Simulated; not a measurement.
A structure relaxed at PBE-D4/def2-SVP, charge 0, singlet:

Cartesian coordinates in Å:
```
C -9.284 -3.285 -9.376
Si -8.417 -1.622 -9.618
C -9.673 -0.210 -9.560
C -7.463 -1.599 -11.250
C -7.203 -1.386 -8.245
C -6.380 -1.230 -7.332
C -5.457 -1.053 -6.287
C -4.067 -0.924 -6.370
C -3.483 -0.762 -5.093
S -1.858 -0.556 -4.503
C -2.428 -0.471 -2.830
C -1.492 -0.290 -1.749
C -1.768 -0.233 -0.379
C -0.593 -0.043 0.382
S -0.237 0.109 2.080
C 1.492 0.294 1.749
C 2.427 0.475 2.830
C 3.816 0.608 2.746
C 4.406 0.770 4.022
S 6.030 0.979 4.608
C 5.456 1.055 6.288
C 6.380 1.230 7.332
C 7.203 1.385 8.245
Si 8.418 1.618 9.619
C 9.653 2.952 9.102
C 9.307 -0.022 9.925
C 7.462 2.154 11.159
C 4.066 0.921 6.371
C 3.483 0.762 5.093
S 1.858 0.553 4.503
C 1.767 0.237 0.379
C 0.592 0.047 -0.383
S 0.236 -0.104 -2.080
C -3.817 -0.601 -2.747
C -4.406 -0.765 -4.023
S -6.031 -0.972 -4.608
H -8.554 -4.119 -9.392
H -10.026 -3.458 -10.183
H -9.817 -3.316 -8.404
H -10.215 -0.200 -8.593
H -9.173 0.772 -9.682
H -10.421 -0.321 -10.373
H -6.937 -0.633 -11.390
H -8.154 -1.743 -12.106
H -6.706 -2.409 -11.279
H -3.530 -0.949 -7.327
H -2.779 -0.329 0.034
H 4.365 0.585 1.797
H 9.140 3.914 8.904
H 10.403 3.119 9.903
H 10.194 2.657 8.180
H 8.588 -0.817 10.208
H 9.847 -0.356 9.017
H 10.046 0.084 10.747
H 6.718 1.385 11.452
H 6.919 3.104 10.979
H 8.154 2.307 12.013
H 3.531 0.943 7.327
H 2.779 0.332 -0.034
H -4.367 -0.573 -1.798
```

(1) Give its formula, name or SMILES.

(2) Summarise the bond lengths by kind (pairs closer than 1.2 times the sum of covalent radii, bridged metal pairs left out).

## Answers

(1) `C[Si](C)(C)C#Cc1cc2sc(-c3cc4sc(-c5cc6sc(C#C[Si](C)(C)C)cc6s5)cc4s3)cc2s1`.

(2) 21 × C–C 1.24 to 1.44 Å; 12 × C–S 1.74 to 1.78 Å; 8 × C–Si 1.85 to 1.89 Å; 24 × C–H 1.10 to 1.11 Å.

Single mean-field runs in def2-SVP are fitted with def2-universal-jkfit.

A run of the PBE-D4/def2-SVP relaxation behind this (60 atoms in its input) needed 43 s on one NVIDIA H100 GPU, with 2 threads of AMD EPYC 7R13. Command: `dft run in.yaml --threads 2 --pin off --events-out ev --progress --plain --max-ram 32768MiB --backend cuda --devices 0, --max-vram 18GiB`. The host and GPU were shared, so the time is rough. The program was a development build.
